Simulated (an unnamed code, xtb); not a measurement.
PBE against PBE0 for Cl2HSi, multiplicity 2. Each level is taken at its own relaxed geometries (xtb for GFN2-xTB; the unnamed code for the rest; where no basis is named, def2-TZVP; DFT functionals carry a dispersion term only where D3 is named).

The structure compared is the lowest at PBE0 among those that both levels reach and that pass the checks made (modes over 15 cm⁻¹, clear bonding, no singlet with degenerate open orbitals and, where defined, T1 under 0.022 for singlets or 0.03 for open shells and <S²> within 0.1 of the pure value). Its geometry at PBE:

```xyz
4

Cl    -1.6296    -0.9711     0.0595
Si     0.0270     0.1954     0.4645
Cl     1.7415    -0.7136    -0.2448
H     -0.1390     1.4893    -0.2792
```
Charge 0, spin multiplicity 2.

| quantity | GFN2-xTB | PBE | PBE0 |
|---|---|---|---|
| mean Cl–Si bond (Å) | 2.022 | 2.066 | … |
| mean Si–H bond (Å) | 1.451 | 1.502 | … |
| highest mode (cm⁻¹) | 2310 | 2100 | … |
| harmonic zero-point energy (kcal/mol) | 6.47 | 6.65 | … |

**Question.** Estimate the withheld PBE0 values from the levels shown.

**Answer.** 
- mean Cl–Si bond (Å), PBE0: 2.047
- mean Si–H bond (Å), PBE0: 1.488
- highest mode (cm⁻¹), PBE0: 2187
- harmonic zero-point energy (kcal/mol), PBE0: 6.94

PBE − PBE0: mean Cl–Si bond (Å) +0.019; mean Si–H bond (Å) +0.013; highest mode (cm⁻¹) -87; harmonic zero-point energy (kcal/mol) -0.30.

The ab initio and DFT runs are unrestricted. Only some starts were tried; other isomers or loose complexes may lie lower. Modes are matched by rank, not by symmetry. 

PBE0 is itself an approximate functional, so these are differences between two approximations. Differences are taken before rounding.
Like structures have the same bonds, angles within 12° and torsions within 30°; open shells and d-metal species must also agree within 0.045 Å and 12 % in the top mode, and such a diatomic may not be both longer by over 0.015 Å and stiffer by over 3 % at one level, to screen out the grossest mismatches of electronic state.
GFN2-xTB: This xTB method has no spin polarisation; the multiplicity only sets the occupations.
Bonds are judged by distance (1.2 times the sum of covalent radii, 1.32 for bridging hydrogen, 1.5 where pieces are held stiffly; atoms across a flat four-ring of two O, N, S or halogen bridges, and doubly bridged s-block atoms, are not joined).
